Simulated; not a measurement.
The numbers below are computed, except where a source is named.
All-electron atom: K18+ in 2p1 (not the ground configuration). Level of theory: Dirac Kohn-Sham, PBE, spin-unpolarised, spherical densities, point nucleus; open shells fill j = l - 1/2 first (a radial shooting solver on a logarithmic mesh with Libxc functionals).

Normalised radial functions P(r) = r R(r) (large component), r in bohr:

```
   r/bohr * 2p1/2 (the largest magnitude, 1.93, reaches the edge; | marks zero)
 0.005566 *
 0.006127 *
  0.00669 *
 0.007364 |*
 0.008106 |*
 0.008852 |*
 0.009744 |*
  0.01073 |*
  0.01171 |*
  0.01289 |*
  0.01408 | *
   0.0155 | *
  0.01706 | *
  0.01863 |  *
   0.0205 |  *
  0.02257 |   *
  0.02465 |    *
  0.02713 |    *
  0.02986 |     *
  0.03261 |      *
   0.0359 |        *
   0.0392 |         *
  0.04315 |           *
   0.0475 |            *
  0.05186 |              *
  0.05709 |                 *
  0.06284 |                   *
  0.06862 |                      *
  0.07554 |                         *
  0.08249 |                            *
   0.0908 |                               *
  0.09995 |                                   *
   0.1091 |                                      *
   0.1201 |                                          *
   0.1322 |                                             *
   0.1444 |                                                *
    0.159 |                                                  *
    0.175 |                                                    *
   0.1911 |                                                      *
   0.2103 |                                                      *
   0.2297 |                                                      *
   0.2528 |                                                    *
   0.2783 |                                                 *
   0.3039 |                                              *
   0.3345 |                                          *
   0.3682 |                                    *
   0.4021 |                               *
   0.4426 |                          *
   0.4872 |                    *
    0.532 |                *
   0.5856 |           *
   0.6395 |        *
   0.7039 |     *
   0.7748 |   *
   0.8461 | *
   0.9314 |*
```

2p1/2: eigenvalue -1190.0 eV, 0 radial nodes, <r> = 0.262 bohr, 90 % of the charge inside 0.420 bohr.

Time and hardware: the run behind this took 0.03 s (wall time) on one thread (processor not recorded).
